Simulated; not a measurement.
Results of a calculation; reference values are marked as such.
The mendelevium ion Md2+, configuration [Rn] 5f13. Level of theory: scalar-relativistic Kohn-Sham, r2SCAN, spin-unpolarised, spherical densities, finite nucleus; meta-GGA in the generalised Kohn-Sham scheme; Fermi nuclear charge, rms radius 5.89 fm (estimated from 0.836 A^(1/3) + 0.57 fm) (a radial shooting solver on a logarithmic mesh with Libxc functionals).

Normalised radial functions P(r) = r R(r), r in bohr:

| r | 5s | 6s |
|---|---|---|
| 0.001194 | 0.2274 | 0.1017 |
| 0.001379 | 0.2445 | 0.1093 |
| 0.001593 | 0.2616 | 0.1170 |
| 0.001855 | 0.2795 | 0.1249 |
| 0.002142 | 0.2955 | 0.1321 |
| 0.002474 | 0.3102 | 0.1386 |
| 0.00288 | 0.3232 | 0.1445 |
| 0.003326 | 0.3323 | 0.1485 |
| 0.003841 | 0.3369 | 0.1506 |
| 0.004471 | 0.3355 | 0.1499 |
| 0.005164 | 0.3265 | 0.1459 |
| 0.005964 | 0.3085 | 0.1378 |
| 0.006887 | 0.2797 | 0.1249 |
| 0.008018 | 0.2358 | 0.1052 |
| 0.00926 | 0.1801 | 0.0802 |
| 0.01069 | 0.1100 | 0.0489 |
| 0.01245 | 0.0210 | 0.0091 |
| 0.01438 | -0.0753 | -0.0341 |
| 0.0166 | -0.1792 | -0.0805 |
| 0.01933 | -0.2895 | -0.1297 |
| 0.02232 | -0.3842 | -0.1719 |
| 0.02578 | -0.4566 | -0.2041 |
| 0.02978 | -0.4922 | -0.2197 |
| 0.03466 | -0.4737 | -0.2109 |
| 0.04003 | -0.3910 | -0.1733 |
| 0.04623 | -0.2407 | -0.1053 |
| 0.05382 | -0.0175 | -0.0050 |
| 0.06216 | 0.2292 | 0.1055 |
| 0.07178 | 0.4674 | 0.2113 |
| 0.08357 | 0.6477 | 0.2898 |
| 0.09651 | 0.6904 | 0.3051 |
| 0.1115 | 0.5657 | 0.2441 |
| 0.1287 | 0.2697 | 0.1063 |
| 0.1499 | -0.1730 | -0.0949 |
| 0.1731 | -0.6058 | -0.2850 |
| 0.1999 | -0.9115 | -0.4078 |
| 0.2327 | -0.9579 | -0.4006 |
| 0.2687 | -0.6788 | -0.2410 |
| 0.3103 | -0.1298 | 0.0339 |
| 0.3613 | 0.5848 | 0.3532 |
| 0.4172 | 1.1924 | 0.5658 |
| 0.4819 | 1.5664 | 0.5940 |
| 0.5565 | 1.6351 | 0.4042 |
| 0.6479 | 1.4155 | 0.0154 |
| 0.7482 | 1.0523 | -0.4210 |
| 0.8641 | 0.6741 | -0.7999 |
| 1.006 | 0.3582 | -1.0403 |
| 1.162 | 0.1678 | -1.0856 |
| 1.342 | 0.0667 | -0.9801 |
| 1.562 | 0.0208 | -0.7699 |
| 1.804 | 0.0056 | -0.5442 |
| 2.083 | 0.0012 | -0.3425 |
| 2.406 | 0.0002 | -0.1904 |
| 2.801 | 0.0000 | -0.0882 |
| 3.235 | 0.0000 | -0.0363 |
| 3.736 | 0.0000 | -0.0126 |
| 4.349 | 0.0000 | -0.0033 |
| 5.022 | 0.0000 | -0.0008 |

5s: eigenvalue -473.72 eV, 4 radial nodes at r = 0.0129, 0.0544, 0.142, 0.319 bohr, <r> = 0.558 bohr, 90 % of the charge inside 0.785 bohr. 6s: eigenvalue -78.005 eV, 5 radial nodes at r = 0.0128, 0.0542, 0.140, 0.305, 0.651 bohr, <r> = 1.23 bohr, 90 % of the charge inside 1.76 bohr.

Time and hardware: the run behind this took 0.16 s of wall time on one thread (processor not recorded).
